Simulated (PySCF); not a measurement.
Löwdin shares of the frontier orbitals

C5H6O2S.
Z-matrix (Å and degrees, GFN2-xTB geometry), rows numbered from 1:
```
C 
C   1  1.3386
C   2  1.4940  1  119.30
O   3  1.2042  2  125.72  1  -159.29
O   3  1.3383  2  112.35  1    19.31
C   2  1.4649  1  121.73  3  -178.21
C   6  1.4844  2  118.95  1  -153.66
S   6  1.6335  2  120.07  1    26.29
H   1  1.0753  2  121.74  3    -1.09
H   1  1.0775  2  120.42  3   179.17
H   5  0.9706  3  109.93  2  -177.79
H   7  1.0909  6  110.52  2    53.60
H   7  1.0911  6  109.40  2   -63.91
H   7  1.0867  6  110.49  2   175.34
```

Computed with PySCF, TDDFT wB97X-D/def2-SVPD, vertical, gas phase, core orbitals frozen in the response.

Kohn–Sham orbitals with the atoms that hold most of them (Löwdin shares over 4%, at most four atoms; ? is withheld):

| orbital | ε (eV) | atoms |
| --- | --- | --- |
| LUMO+2 | 1.80 | O5 33%, C3 18%, H11 13%, O4 10% |
| LUMO+1 | 0.45 | C3 22%, O4 17%, C6 12%, S8 12% |
| LUMO | -1.08 | ? |
| HOMO | ? | S8 75%, C6 10%, C7 4% |
| HOMO-1 | -9.60 | ? |
| HOMO-2 | -10.57 | O4 58%, O5 10%, C3 8%, C2 7% |
| HOMO-3 | -11.32 | C2 19%, O4 17%, C1 14%, C6 14% |

(1) Which atoms hold the LUMO, and with what shares?

(2) Which atoms hold the HOMO-1, and with what shares?

(3) What is the HOMO energy, and the HOMO–LUMO gap?

## Answers

(1) S8 (bonded to C) 27%; C6 (bonded to 2 C and S) 24%; C1 (bonded to C and 2 H) 21%; C2 (bonded to 3 C) 11%. By element: carbon 56% or more, sulfur 27%.

(2) S8 (bonded to C) 40%; C6 (bonded to 2 C and S) 18%; C1 (bonded to C and 2 H) 15%; C2 (bonded to 3 C) 12%. By element: carbon 45% or more, sulfur 40%.

(3) ε(HOMO) = -8.35 eV; the gap is 7.27 eV (0.2671 hartree).

Problem. The HOMO–LUMO gap is 7.27 eV. Where does the response calculation put the lowest singlet, and from which orbitals?

Solution. S1 is at 2.18 eV (f = 0.0002), 5.09 eV below the gap, made of HOMO→LUMO (93%). 

Problem. One configuration dominates each of S1, S2 and S3. Which, and how do the shares of the two leading atoms of either orbital change from the occupied to the empty one?

Solution. 
- S1 (2.18 eV, f 0.0002), HOMO→LUMO (93%): S8 75% → 27%, C6 10% → 24%
- S2 (4.56 eV, f 0.107), HOMO-1→LUMO (77%): S8 40% → 27%, C6 18% → 24%
- S3 (4.68 eV, f 0.039), HOMO→LUMO+1 (74%): S8 75% → 12%, C6 10% → 12%, C3 at most 4% → 22%, O4 at most 4% → 17%

Löwdin shares depend on the basis, the more so with diffuse functions.

One conformer stands for the species.

Cost: the TDDFT wB97X-D/def2-SVPD run behind this (14 atoms in its input) took 54 s (wall time) on one thread (processor not recorded).
